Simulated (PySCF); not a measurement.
Isomers of C6H13OP.

All values: PBE0/pcSseg-1 (PySCF) at GFN2-xTB geometries, gas phase, one conformer each.

Task: Rank by LUMO energy, lowest first.
A. `[CH3:1][P:2]([CH2:3][OH:4])[CH:5]1[CH2:6][CH2:7][CH2:8]1` with C1–P2–C3–O4 172°, P2–C3–O4–H 58°, C1–P2–C5–C6 -179°, P2–C5–C6–C7 -131°, C5–C6–C7–C8 12°, C6–C7–C8–C5 -12°, P2–C5–C8–C7 131°
B. `[CH3:1][O:2]/[CH:3]=[P:4]/[C:5]([CH3:6])([CH3:7])[CH3:8]` with C1–O2–C3–P4 180°
C. `[CH2:1]=[CH:2][CH2:3][P:4]([CH3:5])[CH2:6][O:7][CH3:8]` with C1–C2–C3–P4 -109°, C2–C3–P4–C5 -74°, C3–P4–C6–O7 49°, P4–C6–O7–C8 -177°
D. `[CH2:1]=[CH:2][P:3]([CH3:4])[CH2:5][CH2:6][O:7][CH3:8]` with C1–C2–P3–C4 164°, C2–P3–C5–C6 -165°, P3–C5–C6–O7 -38°, C5–C6–O7–C8 172°
E. `[CH3:1][CH2:2][CH2:3][P:4]1(=[O:5])[CH2:6][CH2:7][CH2:8]1` with C1–C2–C3–P4 62°, C2–C3–P4–O5 43°, C3–P4–C6–C7 94°, P4–C6–C7–C8 17°, C6–C7–C8–P4 -17°, C3–P4–C8–C7 -90°

Result: B (-1.02 eV), D (0.05 eV), C (0.31 eV), A (0.69 eV), E (0.96 eV).

Task: Rank by the highest Hirshfeld charge on any atom, lowest value first.
A. `[CH2:1]=[CH:2][P:3]([CH3:4])[CH2:5][CH2:6][O:7][CH3:8]` with C1–C2–P3–C4 164°, C2–P3–C5–C6 -165°, P3–C5–C6–O7 -38°, C5–C6–O7–C8 172°
B. `[CH3:1][P:2]([CH2:3][OH:4])[CH:5]1[CH2:6][CH2:7][CH2:8]1` with C1–P2–C3–O4 172°, P2–C3–O4–H 58°, C1–P2–C5–C6 -179°, P2–C5–C6–C7 -131°, C5–C6–C7–C8 12°, C6–C7–C8–C5 -12°, P2–C5–C8–C7 131°
C. `[CH3:1][CH2:2][CH2:3][CH2:4]/[P:5]=[CH:6]/[O:7][CH3:8]` with C1–C2–C3–C4 179°, C2–C3–C4–P5 179°, C3–C4–P5–C6 80°, P5–C6–O7–C8 180°
D. `[CH3:1][CH2:2][CH2:3][P:4]1(=[O:5])[CH2:6][CH2:7][CH2:8]1` with C1–C2–C3–P4 62°, C2–C3–P4–O5 43°, C3–P4–C6–C7 94°, P4–C6–C7–C8 17°, C6–C7–C8–P4 -17°, C3–P4–C8–C7 -90°
E. `[CH3:1][CH:2]([CH3:3])[P@@H:4](=[O:5])[CH:6]1[CH2:7][CH2:8]1` with C1–C2–P4–O5 -59°, C2–P4–C6–C7 -102°

Result: C (+0.058 e), A (+0.148 e), B (+0.160 e), E (+0.412 e), D (+0.435 e).

Task: Rank by the highest IAO charge on any atom, highest value first.
A. `[CH3:1][C@@H:2]1[CH2:3][CH2:4][CH2:5][P@@:6]1([CH3:7])=[O:8]` with C1–C2–C3–C4 -167°, C2–C3–C4–C5 51°, C3–C4–C5–P6 -35°, C4–C5–P6–C7 121°
B. `[CH3:1][O:2]/[CH:3]=[P:4]/[C:5]([CH3:6])([CH3:7])[CH3:8]` with C1–O2–C3–P4 180°
C. `[CH3:1][P:2]([CH2:3][OH:4])[CH:5]1[CH2:6][CH2:7][CH2:8]1` with C1–P2–C3–O4 172°, P2–C3–O4–H 58°, C1–P2–C5–C6 -179°, P2–C5–C6–C7 -131°, C5–C6–C7–C8 12°, C6–C7–C8–C5 -12°, P2–C5–C8–C7 131°
D. `[CH3:1][CH2:2][CH2:3][CH2:4]/[P:5]=[CH:6]/[O:7][CH3:8]` with C1–C2–C3–C4 179°, C2–C3–C4–P5 179°, C3–C4–P5–C6 80°, P5–C6–O7–C8 180°
E. `[CH3:1][CH2:2][CH2:3][P:4]1(=[O:5])[CH2:6][CH2:7][CH2:8]1` with C1–C2–C3–P4 62°, C2–C3–P4–O5 43°, C3–P4–C6–C7 94°, P4–C6–C7–C8 17°, C6–C7–C8–P4 -17°, C3–P4–C8–C7 -90°
F. `[CH3:1][C@@H:2]1[CH2:3][CH2:4][CH2:5][CH2:6][P@H:7]1=[O:8]` with C1–C2–C3–C4 180°, C2–C3–C4–C5 67°, C3–C4–C5–C6 -66°, C4–C5–C6–P7 57°

Result: A (+1.501 e), E (+1.484 e), F (+1.409 e), C (+0.449 e), D (+0.259 e), B (+0.239 e).

All values together:

```
                SMILES  μ (D)  HOMO (eV)  LUMO (eV)  lowest IAO charge (e)  highest IAO charge (e)  lowest Hirshfeld charge (e)  highest Hirshfeld charge (e)
            CCP1CCOCC1   1.12      -6.65       0.95             -0.460 (C)              +0.460 (P)                   -0.149 (O)                    +0.140 (P)
       CO/C=P/C(C)(C)C   2.95      -6.14      -1.02             -0.416 (C)              +0.239 (P)                   -0.126 (C)                    +0.058 (H)
         CCCP1(=O)CCC1   3.82      -7.40       0.96             -0.902 (O)              +1.484 (P)                   -0.396 (O)                    +0.435 (P)
C[C@@H]1CCC[P@@]1(C)=O   4.19      -7.17       1.04             -0.927 (O)              +1.501 (P)                   -0.420 (O)                    +0.434 (P)
          CCP(CO)C1CC1   1.41      -6.55       0.94             -0.538 (O)              +0.446 (P)                   -0.218 (O)                    +0.155 (H)
  CC(C)[P@@H](=O)C1CC1   3.69      -7.55       1.00             -0.931 (O)              +1.408 (P)                   -0.389 (O)                    +0.412 (P)
CC[C@H]1C[P@](C)(=O)C1   4.17      -7.40       1.05             -0.906 (O)              +1.517 (P)                   -0.409 (O)                    +0.439 (P)
          CP(CO)C1CCC1   1.17      -6.66       0.69             -0.612 (C)              +0.449 (P)                   -0.226 (O)                    +0.160 (H)
           C=CP(C)CCOC   1.82      -6.06       0.05             -0.606 (C)              +0.523 (P)                   -0.170 (C)                    +0.148 (P)
  C[C@@H]1CCCC[P@H]1=O   4.36      -7.33       1.01             -0.928 (O)              +1.409 (P)                   -0.412 (O)                    +0.405 (P)
           C=CCP(C)COC   1.94      -6.57       0.31             -0.613 (C)              +0.489 (P)                   -0.171 (C)                    +0.141 (P)
           CCCC/P=C/OC   3.07      -6.12      -0.97             -0.426 (C)              +0.259 (P)                   -0.117 (C)                    +0.058 (H)
```

Conformers: `[CH3:1][CH2:2][P:3]1[CH2:4][CH2:5][O:6][CH2:7][CH2:8]1` with C1–C2–P3–C4 173°, C2–P3–C4–C5 -156°, P3–C4–C5–O6 65°, C4–C5–O6–C7 -66°, C5–O6–C7–C8 66°; `[CH3:1][O:2]/[CH:3]=[P:4]/[C:5]([CH3:6])([CH3:7])[CH3:8]` with C1–O2–C3–P4 180°; `[CH3:1][CH2:2][CH2:3][P:4]1(=[O:5])[CH2:6][CH2:7][CH2:8]1` with C1–C2–C3–P4 62°, C2–C3–P4–O5 43°, C3–P4–C6–C7 94°, P4–C6–C7–C8 17°, C6–C7–C8–P4 -17°, C3–P4–C8–C7 -90°; `[CH3:1][C@@H:2]1[CH2:3][CH2:4][CH2:5][P@@:6]1([CH3:7])=[O:8]` with C1–C2–C3–C4 -167°, C2–C3–C4–C5 51°, C3–C4–C5–P6 -35°, C4–C5–P6–C7 121°; `[CH3:1][CH2:2][P:3]([CH2:4][OH:5])[CH:6]1[CH2:7][CH2:8]1` with C1–C2–P3–C4 85°, C2–P3–C4–O5 51°, P3–C4–O5–H 66°, C2–P3–C6–C7 114°; `[CH3:1][CH:2]([CH3:3])[P@@H:4](=[O:5])[CH:6]1[CH2:7][CH2:8]1` with C1–C2–P4–O5 -59°, C2–P4–C6–C7 -102°; `[CH3:1][CH2:2][C@H:3]1[CH2:4][P@:5]([CH3:6])(=[O:7])[CH2:8]1` with C1–C2–C3–C4 69°, C2–C3–C4–P5 136°, C3–C4–P5–C6 -119°, C4–P5–C8–C3 11°, C2–C3–C8–P5 -136°; `[CH3:1][P:2]([CH2:3][OH:4])[CH:5]1[CH2:6][CH2:7][CH2:8]1` with C1–P2–C3–O4 172°, P2–C3–O4–H 58°, C1–P2–C5–C6 -179°, P2–C5–C6–C7 -131°, C5–C6–C7–C8 12°, C6–C7–C8–C5 -12°, P2–C5–C8–C7 131°; `[CH2:1]=[CH:2][P:3]([CH3:4])[CH2:5][CH2:6][O:7][CH3:8]` with C1–C2–P3–C4 164°, C2–P3–C5–C6 -165°, P3–C5–C6–O7 -38°, C5–C6–O7–C8 172°; `[CH3:1][C@@H:2]1[CH2:3][CH2:4][CH2:5][CH2:6][P@H:7]1=[O:8]` with C1–C2–C3–C4 180°, C2–C3–C4–C5 67°, C3–C4–C5–C6 -66°, C4–C5–C6–P7 57°; `[CH2:1]=[CH:2][CH2:3][P:4]([CH3:5])[CH2:6][O:7][CH3:8]` with C1–C2–C3–P4 -109°, C2–C3–P4–C5 -74°, C3–P4–C6–O7 49°, P4–C6–O7–C8 -177°; `[CH3:1][CH2:2][CH2:3][CH2:4]/[P:5]=[CH:6]/[O:7][CH3:8]` with C1–C2–C3–C4 179°, C2–C3–C4–P5 179°, C3–C4–P5–C6 80°, P5–C6–O7–C8 180°.

Cost: 12 timed runs behind this (PBE0/pcSseg-1 NMR shielding; inputs of 21 atoms) took 37 s to 2.7 min of wall time each (median 68 s), on one thread of Arm Neoverse V1 (where recorded). Some hosts were shared with other jobs.
